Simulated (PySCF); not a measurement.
Compound: [PdMe(CO)3]-, C₄H₃O₃Pd (charge -1 and singlet state).
Bonds: Pd1–C2, Pd1–C6, Pd1–C8, Pd1–C10, C6–O7, C8–O9, C10–O11. Hydrogens: H3, H4, H5 on C2.

Method: PBE0-D3(BJ)/def2-SVP geometry optimisation, gas phase, def2 core potentials past Kr (PySCF); density fitting, grid level 1; the optimiser is geomeTRIC in internal coordinates, started from a GFN2-xTB structure with every atom displaced at random (about 0.03 Å).

Step 2: E = -13799.5421 eV
```
atom  x, y, z in Å  |  force x, y, z in eV/Å
Pd1     0.0939    0.0051   -0.8972   -0.202   0.213  -0.078
C2     -0.0571   -0.0523    1.3024    0.180  -0.053  -0.109
H3     -1.0977   -0.2008    1.6277   -0.046   0.000   0.033
H4      0.3257    0.8830    1.7391   -0.035   0.045   0.043
H5      0.5574   -0.8849    1.6822   -0.043  -0.011   0.055
C6      2.0215    0.0394   -1.0452   -0.060  -0.189   0.072
O7      3.1461   -0.0233   -0.7852    0.102   0.084  -0.033
C8     -0.9027    1.7013   -0.9824    0.158  -0.267   0.052
O9     -1.4713    2.6185   -0.5771   -0.132   0.234   0.009
C10    -0.9564   -1.6089   -1.1401    0.140  -0.067   0.000
O11    -1.5616   -2.5625   -0.8933   -0.062   0.012  -0.043
```

Step 3: E = -13799.5542 eV
```
atom  x, y, z in Å  |  force x, y, z in eV/Å
Pd1     0.0835    0.0190   -0.8921   -0.019   0.045   0.053
C2     -0.0416   -0.0418    1.3136   -0.046   0.009   0.033
H3     -1.0836   -0.1838    1.6483    0.005  -0.016  -0.038
H4      0.3234    0.9010    1.7548    0.033  -0.023  -0.009
H5      0.5592   -0.8728    1.7178    0.028   0.006   0.005
C6      2.0199    0.0130   -1.0365   -0.265  -0.093  -0.048
O7      3.1492   -0.0565   -0.8083    0.191   0.034   0.033
C8     -0.9177    1.6918   -0.9656    0.056   0.017   0.041
O9     -1.4979    2.6178   -0.5914   -0.058   0.056  -0.037
C10    -0.9458   -1.6056   -1.1612    0.112  -0.062   0.009
O11    -1.5505   -2.5675   -0.9486   -0.039   0.029  -0.041
```

Step 4: E = -13799.5590 eV
```
atom  x, y, z in Å  |  force x, y, z in eV/Å
Pd1     0.0740    0.0276   -0.8785    0.008  -0.001   0.079
C2     -0.0325   -0.0381    1.3297   -0.111   0.017   0.071
H3     -1.0742   -0.1802    1.6679    0.020  -0.017  -0.045
H4      0.3284    0.9062    1.7720    0.046  -0.031  -0.024
H5      0.5667   -0.8670    1.7413    0.042   0.007  -0.024
C6      2.0093   -0.0032   -1.0308   -0.160  -0.027  -0.065
O7      3.1434   -0.0773   -0.8259    0.102   0.007   0.032
C8     -0.9270    1.6948   -0.9602    0.037   0.072   0.028
O9     -1.5149    2.6303   -0.6210   -0.027  -0.010  -0.047
C10    -0.9359   -1.6049   -1.1727    0.063  -0.034   0.029
O11    -1.5393   -2.5737   -0.9909   -0.020   0.016  -0.033
```

Q: Estimate the geometry and energy of step 5. (The exact step hangs on the optimiser's Hessian estimate; all steps are aligned on step 4, rigid shifts and turns removed.)

A: E = -13799.5636 eV, largest force 0.117 eV/Å
```
atom  x, y, z in Å  |  force x, y, z in eV/Å
Pd1     0.0599    0.0375   -0.8529   -0.005  -0.008   0.039
C2     -0.0253   -0.0401    1.3548   -0.094   0.001   0.069
H3     -1.0647   -0.1882    1.6961    0.021  -0.006  -0.020
H4      0.3388    0.9018    1.7990    0.025  -0.018  -0.021
H5      0.5802   -0.8680    1.7602    0.027   0.007  -0.038
C6      1.9906   -0.0141   -1.0250    0.027   0.029  -0.044
O7      3.1301   -0.0910   -0.8473   -0.024  -0.012   0.015
C8     -0.9329    1.7053   -0.9619    0.028   0.058   0.016
O9     -1.5270    2.6562   -0.6799    0.002  -0.047  -0.048
C10    -0.9256   -1.6040   -1.1765   -0.007   0.004   0.049
O11    -1.5261   -2.5810   -1.0358   -0.001  -0.010  -0.018
```

The energy changes by -0.0046 eV. The first-order estimate −F·Δx gives -0.0077 eV and the mean of the old and new forces, exact on a quadratic surface, -0.0053 eV. The step makes an angle of 77° with the force vector and moves no atom by more than 0.065 Å.

The cost below is that of the whole optimisation. On one thread of an Intel Xeon Platinum 8488C (shared host), this took 2.3 min wall and 0.55 GiB of memory at its peak.
